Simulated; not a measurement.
Q: Numerical settings for neutral rutherfordium, [Rn] 5f14 6d2 7s2. Method: scalar-relativistic Kohn-Sham, LDA (Slater exchange, Perdew-Wang correlation), spin-polarised, spherical densities, finite nucleus; open shells are filled with parallel spins first (spin-orbit coupling, left out, can overturn this in heavy ions); Fermi nuclear charge, rms radius 5.95 fm (estimated from 0.836 A^(1/3) + 0.57 fm); computed with a radial shooting solver on a logarithmic mesh with Libxc functionals. The defaults (mesh step 0.008 in ln r, mesh end at 40 bohr or more with all orbitals vanishing there, Anderson mixing 0.5 over 9 steps, residual threshold near 1e-9 with the energy settled to 1e-9 hartree or 1e-11 of itself, here a cap of 67 iterations) give E = -38442.684 hartree and 6d at -2.647 eV in 15 iterations. Run on one thread of a shared host, so times are rough (Arm Neoverse N1): 0.49 s of CPU time, 0.49 s wall, 15 iterations on 2440 mesh points. One setting is changed at a time: mesh step in ln r 0.003; mesh step in ln r 0.08; mesh step in ln r 0.02; mesh end (bohr) 400; mesh end (bohr) 12; residual threshold 0.01; residual threshold 1e-13; mixing 0.05; linear mixing, mixing 0.05; linear mixing, mixing 0.8; mixing history 20; iteration cap 2. Which runs fail to converge, and which converge to a wrong energy?

A: Not converged within the cap: mesh step in ln r 0.08; linear mixing, mixing 0.05; linear mixing, mixing 0.8; iteration cap 2. No run marked as converged misses the energy by more than 1 mhartree.
